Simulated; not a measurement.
Reactions of CH$_{8}$FGeNSi, SMILES `C[N]([GeH3])[SiH2]F`.

Calculated with an electronic-structure code (gas phase, PBE0-D4/def2-TZVP geometries, no zero-point term in ΔE). CBS: MP2 limit from def2 TZ/QZ plus the TZ coupled-cluster correction, frozen cores. This one scheme is used for every species, atoms too. Functionals use def2-TZVPP. Open shells (•) are unrestricted, without spin–orbit coupling. Spin–orbit coupling would lower the free atoms: a little for C, F, Si; clearly for Ge. For Ge outer-core shells are correlated without core-valence functions, so the limit isn't a true one: a few kJ/mol of doubt a bond, and 10 to 20 or more in all where bonds break to atoms. Scalar relativity is left out up to krypton. One conformer a species, not always the lowest. Close contacts that the SMILES don't draw, and that count in the energies: H···B 1.34 Å in `BB[SiH2]O`.

```csv
reaction,CCSD(T)/CBS(def2) (eV)
`C[N]([GeH3])[SiH2]F` → C• + F• + Ge• + 8 H• + N• + Si•,45.79
`C[N]([GeH3])[SiH2]F` → `C[N][GeH3]`• + `F[SiH2]`•,?
`C[N]([GeH3])[SiH2]F` + H₂O → `C[N]([GeH3])[SiH2]O` + H–F,0.52
`C[N]([GeH3])[SiH2]F` + `CN[SiH3]` → `[SiH3]N[CH2][GeH3]` + `CN[SiH2]F`,0.31
`C[N]([GeH3])[SiH2]F` → `CN[SiH2]F` + `[GeH2]`,1.85
`C[N]([GeH3])[SiH2]F` + `C=C(O)NC` → `C[N]([GeH3])[SiH](O)F` + `C=CNC`,?
`C[N]([GeH3])[SiH2]F` → `[GeH3]`• + `C[N][SiH2]F`•,?
`C[N]([GeH3])[SiH2]F` + `BB[SiH2]O` → `C[N]([GeH3])[SiH2]O` + `BB[SiH2]F`,0.24
`C[N]([GeH3])[SiH2]F` + `C[SiH2]N` → `C[SiH2]N[SiH2]F` + `C[NH][GeH3]`,0.01
`C[N]([GeH3])[SiH2]F` + `O[SiH2]B(F)Cl` → `F[B](Cl)[GeH3]` + `CN([SiH2]O)[SiH2]F`,-0.83
```

**Question.** Fill in the missing values. (An estimate is asked.)

**Answer.** The calculation gave: `C[N]([GeH3])[SiH2]F` → `C[N][GeH3]`• + `F[SiH2]`•: +5.02 eV; `C[N]([GeH3])[SiH2]F` + `C=C(O)NC` → `C[N]([GeH3])[SiH](O)F` + `C=CNC`: -1.62 eV; `C[N]([GeH3])[SiH2]F` → `[GeH3]`• + `C[N][SiH2]F`•: +4.12 eV.

Largest T1 diagnostic: 0.015, for `C[N][SiH2]F`•.

Wall-clock times of runs on species here (2 to 14 atoms): PBE0-D4/def2-TZVPP single point (23 runs), 0.15 to 12 s each on 2 to 4 threads, plus one NVIDIA H100 GPU for 4 of the runs; PBE0-D4/def2-TZVP vibrational analysis (20 runs), 0.8 s to 3.7 min each on 2 to 4 threads, plus one NVIDIA H100 GPU for 2 of the runs. They ran on various AMD EPYC and Arm Neoverse processors (where recorded). Some hosts and some GPUs were shared, so the times are rough. The program was a development build.
